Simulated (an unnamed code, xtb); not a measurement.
## C3H4FGeNS: 4 structures ranked

4 gas-phase structures of C3H4FGeNS, from a drawn sample of its isomers (lower ones may exist). Each was relaxed with GFN2-xTB:

A. `Fc1scn[c]1[GeH3]`, a singlet
B. `Fc1n[c]([GeH3])cs1`, a singlet
C. `Fc1ncs[c]1[GeH3]`, a singlet
D. `Fc1nc[c]([GeH3])s1`, a singlet

Make a reasoned guess at their ranking by r2SCAN-D4/def2-SVP single-point energy.

Calculated order at r2SCAN-D4/def2-SVP: C (0.0), D (2.1), B (4.8), A (10.9) kcal/mol.

Energies above the lowest of each column, in kcal/mol; the last columns are at PBE0-D3(BJ)/def2-SVP geometries:

```
structure  GFN2-xTB  HF/STO-3G  r2SCAN-D4/def2-SVP  PBE0-D3(BJ)/def2-SVP  CCSD(T)/def2-SVP + ΔMP2/def2-TZVPP
        C       0.0        0.9                 0.0                   0.0                                 0.0
        D       2.2        0.0                 2.1                   2.4                                 2.2
        B       1.7        0.9                 4.8                   4.6                                 4.3
        A       3.3        3.8                10.9                  10.9                                10.7
```

CCSD(T)/def2-SVP + ΔMP2/def2-TZVPP puts C lowest; HF/STO-3G picks D. Some further structures that were screened fall inside this span and aren't listed. A keeps a small imaginary mode. ΔMP2 is the change of the MP2 energy from the smaller to the larger basis.

Over these structures GFN2-xTB departs from r2SCAN-D4/def2-SVP by 2.7 kcal/mol on average once a common shift is removed. The r2SCAN-D4/def2-SVP energy: about 8.5 s on a shared host (unnamed code, xtb 6.7.1).
